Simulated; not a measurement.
Reactions of `N[SiH2]C[SiH2]N`.

Gas-phase electronic energies from the program, PBE0-D4/def2-TZVP geometries. CBS: MP2 limit from def2 TZ/QZ plus the TZ coupled-cluster correction, frozen cores. This one scheme is used for every species. Functionals use def2-TZVPP. For Ge outer-core shells are correlated without core-valence functions, which leaves a few kJ/mol of doubt a bond. Scalar relativity is left out up to krypton. One conformer a species, not always the lowest. Close contacts that the SMILES don't draw, and that count in the energies: S···Al 2.50 Å in `N[SiH2][AlH][SiH2]S`; H···Al 1.86 Å in `N[SiH2]B[CH2][AlH2]`.

```
                                                                       reaction  r2SCAN-D4 (kJ/mol)
   `N[SiH2]C[SiH2]N` + `[NH2][GeH2][OH]` → `N[SiH2][O][GeH2][NH2]` + `C[SiH2]N`                -118
       `N[SiH2]C[SiH2]N` + `[AlH2][SiH2]S` → `N[SiH2][AlH][SiH2]S` + `C[SiH2]N`                 -13
                        `N[SiH2]C[SiH2]N` + `BNC` → `BN(C)[SiH2]N` + `C[SiH2]N`                 -32
                          `N[SiH2]C[SiH2]N` + CH₃NH₂ → `NCC[SiH2]N` + `N[SiH3]`                  63
      `N[SiH2]C[SiH2]N` + `OB[CH2][AlH2]` → `N[SiH2]B[CH2][AlH2]` + `N[SiH2]CO`                 233
          `N[SiH2]C[SiH2]N` + `[NH2][GeH3]` → `N[SiH2][GeH2][NH2]` + `C[SiH2]N`                   5
`N[SiH2]C[SiH2]N` + `[SiH3][SiH2]OBCl` → `N[SiH2]O[SiH2][SiH3]` + `N[SiH2]CBCl`                  -2
```

Problem. Give the CCSD(T)/CBS values in the same order. (An estimate is asked.)

Solution. Computed: -119, -1, -35, 59, 245, 7, -3 kJ/mol.

Largest T1 diagnostic: 0.013, for `[SiH3][SiH2]OBCl`.

Wall times of runs on species here (7 to 15 atoms): PBE0-D4/def2-TZVPP single point (19 runs), 0.6 to 4.6 s each on 2 to 4 threads, plus one NVIDIA H100 GPU for 3 of the runs; PBE0-D4/def2-TZVP vibrational analysis (10 runs), 15 s to 3.9 min each on 2 to 4 threads. They ran on various AMD EPYC, Arm Neoverse and Intel Xeon processors (where recorded). Some hosts and some GPUs were shared, and the program was a development build.
